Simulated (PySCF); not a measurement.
Si(F)2(Et)(NH2) (C₂H₇F₂NSi), SMILES CC[Si](N)(F)F. Atoms are numbered in the order given.

```xyz
13

C     -1.9393    -1.1798     0.7995
C     -1.2795     0.2060     0.7489
Si     0.3482     0.2214    -0.1415
N      1.5004    -0.7940     0.5998
F      0.8377     1.7666    -0.2904
F      0.1991    -0.2933    -1.6733
H     -1.2832    -1.9153     1.2908
H     -2.1451    -1.5560    -0.2150
H     -2.8938    -1.1559     1.3483
H     -1.1125     0.5979     1.7690
H     -1.9403     0.9412     0.2576
H      1.6379    -0.7847     1.6049
H      2.3401    -1.0856     0.1093
```
Charge 0, spin multiplicity 1.

The structure is a stationary point at B3LYP-D3(BJ)/def2-SVP. One conformer was computed; it need not be the lowest.

Level of theory: PySCF with ωB97X/def2-TZVP.

ESP charges are fitted to the potential on shells at 1.4 to 2.0 van der Waals radii. Atomic charges (e):

```json
[
 {"atom": "C1", "meta-Löwdin": "-0.32", "ESP fit": "-0.21", "Löwdin": "-0.32", "IAO": "-0.40"},
 {"atom": "C2", "meta-Löwdin": "-0.48", "ESP fit": "-0.18", "Löwdin": "-0.38", "IAO": "…"},
 {"atom": "Si3", "meta-Löwdin": "1.50", "ESP fit": "1.02", "Löwdin": "-0.05", "IAO": "1.68"},
 {"atom": "N4", "meta-Löwdin": "-0.75", "ESP fit": "-1.12", "Löwdin": "-0.23", "IAO": "…"},
 {"atom": "F5", "meta-Löwdin": "-0.52", "ESP fit": "-0.37", "Löwdin": "-0.01", "IAO": "…"},
 {"atom": "F6", "meta-Löwdin": "-0.51", "ESP fit": "-0.31", "Löwdin": "0.00", "IAO": "…"},
 {"atom": "H7", "meta-Löwdin": "0.11", "ESP fit": "0.07", "Löwdin": "0.12", "IAO": "…"},
 {"atom": "H8", "meta-Löwdin": "0.11", "ESP fit": "0.07", "Löwdin": "0.12", "IAO": "…"},
 {"atom": "H9", "meta-Löwdin": "0.11", "ESP fit": "0.07", "Löwdin": "0.12", "IAO": "…"},
 {"atom": "H10", "meta-Löwdin": "0.12", "ESP fit": "0.07", "Löwdin": "0.15", "IAO": "0.15"},
 {"atom": "H11", "meta-Löwdin": "0.13", "ESP fit": "0.06", "Löwdin": "0.15", "IAO": "0.16"},
 {"atom": "H12", "meta-Löwdin": "0.25", "ESP fit": "0.41", "Löwdin": "0.17", "IAO": "0.28"},
 {"atom": "H13", "meta-Löwdin": "0.25", "ESP fit": "0.44", "Löwdin": "0.17", "IAO": "0.28"}
]
```

### Question
Complete the blanks. (Estimate from the structure and the level; the computed values follow.)

### Answer

- C2, IAO: -0.60
- N4, IAO: -0.88
- F5, IAO: -0.55
- F6, IAO: -0.54
- H7, IAO: 0.14
- H8, IAO: 0.14
- H9, IAO: 0.14

Computed Mayer and Wiberg (Löwdin basis) orders of the bonds:
```csv
bond,Mayer,Wiberg
C1–C2,0.95,1.30
C2–Si3,1.01,1.10
Si3–N4,1.16,1.53
Si3–F5,1.09,1.65
Si3–F6,1.08,1.65
C1–H7,0.98,0.91
C1–H8,0.98,0.91
C1–H9,0.98,0.91
C2–H10,0.95,0.84
C2–H11,0.95,0.84
N4–H12,0.92,0.95
N4–H13,0.92,0.95
```
